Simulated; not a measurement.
Trial structure: [HfF3]+ (intended: SMILES [F][Hf+]([F])[F]), every atom displaced at random, sigma 0.40 A.

```xyz
4

Hf     0.2955     0.8898     0.7955
F      1.8807     0.1142    -0.4300
F     -1.1630    -0.9444     1.1731
F     -1.0132    -0.0595    -1.5386
```
Charge +1, spin multiplicity 1.

**Question.** Describe the outcome of relaxing it with PBE0/def2-TZVP with def2 ECPs, restricted.

**Answer.** After 9 energy evaluations the energy has fallen by 944.4 kJ/mol and the intended bonds are there. Against the start: Newly counted as bonds: Hf1–F4 (2.84 → 1.84 Å). The end point (C3v): minimum.

Final geometry:
```xyz
4

Hf    -0.0563     0.4433     0.1704
F      1.7297     0.0819    -0.0890
F     -0.7399    -0.7874     1.3560
F     -0.9336     0.2622    -1.4375
```

Spin–orbit coupling is left out, which matters for heavy atoms. Bonds are judged by distance (1.2 times the sum of covalent radii, 1.32 for bridging hydrogen, 1.5 where pieces are held stiffly; atoms across a flat four-ring of two O, N, S or halogen bridges, and doubly bridged s-block atoms, are not joined).
